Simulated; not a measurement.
The numbers below are computed, except where a source is named.
Rf2+, configuration [Rn] 5f14 7s2. Level of theory: Dirac Kohn-Sham, PBEsol, spin-unpolarised, spherical densities, point nucleus; speed of light set to 274.072 atomic units (2 times the physical value, a model run) (a radial shooting solver on a logarithmic mesh with Libxc functionals).

Unscreened Slater integrals over Kohn-Sham orbitals (hartree). Large and small components are both included.

| integral | value |
|---|---|
| F0(7s1/2,7s1/2) | 0.28016 |
| F0(7s1/2,5f7/2) | 0.35874 |
| G3(7s1/2,5f7/2) | 0.014811 |
| F0(7s1/2,5f5/2) | 0.35891 |
| G3(7s1/2,5f5/2) | 0.014681 |
| F0(7s1/2,6p3/2) | 0.34074 |
| G1(7s1/2,6p3/2) | 0.028286 |
| F0(5f7/2,5f7/2) | 1.0146 |
| F2(5f7/2,5f7/2) | 0.50989 |
| F4(5f7/2,5f7/2) | 0.33607 |
| F6(5f7/2,5f7/2) | 0.24810 |
| F0(5f7/2,5f5/2) | 1.0180 |
| F2(5f7/2,5f5/2) | 0.51164 |
| F4(5f7/2,5f5/2) | 0.33727 |
| G2(5f7/2,5f5/2) | 0.51140 |
| G4(5f7/2,5f5/2) | 0.33713 |
| G6(5f7/2,5f5/2) | 0.24891 |
| F0(5f7/2,6p3/2) | 0.69514 |
| F2(5f7/2,6p3/2) | 0.26898 |
| G2(5f7/2,6p3/2) | 0.13268 |
| G4(5f7/2,6p3/2) | 0.10399 |
| F0(5f5/2,5f5/2) | 1.0214 |
| F2(5f5/2,5f5/2) | 0.51343 |
| F4(5f5/2,5f5/2) | 0.33851 |
| F0(5f5/2,6p3/2) | 0.69606 |
| F2(5f5/2,6p3/2) | 0.26783 |
| G2(5f5/2,6p3/2) | 0.13055 |
| G4(5f5/2,6p3/2) | 0.10258 |
| F0(6p3/2,6p3/2) | 0.58794 |
| F2(6p3/2,6p3/2) | 0.32316 |

Cost: the calculation behind this took 0.29 s of wall time on one thread (processor not recorded).
